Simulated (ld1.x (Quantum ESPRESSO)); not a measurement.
Pseudopotential generation for Ni (Z = 28): ultrasoft, PW91, scalar-relativistic.

ld1.x (Quantum ESPRESSO) 7.5 was run on this input:

```
&input
   title='Ni', zed=28., rel=1, dft='PW91', iswitch=3,
   config='[Ar] 3d8 4s2 4p0',
   nld=3, rlderiv=2.20, eminld=-7.0, emaxld=5.0, deld=0.02
 /
 &inputp
   pseudotype=3, tm=.true., lloc=-2, rcloc=0.75,
   nlcc=.true., new_core_ps=.true.,
   file_pseudopw='Ni.UPF', file_wfcaegen='ae.wfc', file_wfcncgen='nc.wfc', file_beta='beta', file_chi='chi', file_wfcusgen='us.wfc'
 /
6
4S  1  0   2.00   0.00  1.65  2.00  0.0
4S  1  0   0.00   0.75  1.65  2.00  0.0
3P  2  1   6.00   0.00  0.30  0.35  0.0
4P  3  1   0.00   0.00  0.30  0.35  0.0
3D  3  2   8.00   0.00  0.90  1.15  0.0
3D  3  2   0.00  -0.10  0.90  1.15  0.0
 &test
   configts(1)='3p6 3d8 4s2 4p0'
 /
```

Command:

```bash
ld1.x < Ni.in > Ni.out
```

Resulting log (shortened: banner, matrices, multipoles, cross overlaps and the repeated all-electron block are left out):

```
[... start of the log left out ...]

     ------------------- End of pseudopotential generation -------------------

     Computing logarithmic derivative in   2.19584
       Zero norm: self consistency problem; state:  1 (l=  1, j=0.0)

       Warning: n=1, l=0 expected 0 nodes, found 1
       Setting wfc to zero for this iteration
       (This warning will only be printed once per wavefunction)

       Zero norm: self consistency problem; state:  3 (l=  0, j=0.0)
       Zero norm: self consistency problem; state:  1 (l=  1, j=0.0)
       Zero norm: self consistency problem; state:  1 (l=  1, j=0.0)

       Warning: n=3, l=2 expected 0 nodes, found 1
       Setting wfc to zero for this iteration
       (This warning will only be printed once per wavefunction)

       Zero norm: self consistency problem; state:  2 (l=  2, j=0.0)
       Zero norm: self consistency problem; state:  3 (l=  0, j=0.0)
       Zero norm: self consistency problem; state:  1 (l=  1, j=0.0)
       Zero norm: self consistency problem; state:  2 (l=  2, j=0.0)
       Zero norm: self consistency problem; state:  3 (l=  0, j=0.0)
       Zero norm: self consistency problem; state:  1 (l=  1, j=0.0)
       Zero norm: self consistency problem; state:  2 (l=  2, j=0.0)
       Zero norm: self consistency problem; state:  3 (l=  0, j=0.0)
       Zero norm: self consistency problem; state:  1 (l=  1, j=0.0)
       Zero norm: self consistency problem; state:  2 (l=  2, j=0.0)
       Zero norm: self consistency problem; state:  3 (l=  0, j=0.0)

 %%%%%%%%%%%%%%%%%%%%%%%%%%%%%%%%%%%%%%%%%%%%%%%%%%%%%%%%%%%%%%%%%%%%%%%%%%%%%%
     Error in routine run_pseudo (1):
     Errors in PS-KS equation
 %%%%%%%%%%%%%%%%%%%%%%%%%%%%%%%%%%%%%%%%%%%%%%%%%%%%%%%%%%%%%%%%%%%%%%%%%%%%%%

     stopping ...
```

The run stopped because the pseudo-atom solver did not find the valence states with the expected number of nodes, which is the usual sign of a ghost state.

The run took about 1.2 s on one core of a shared server CPU.
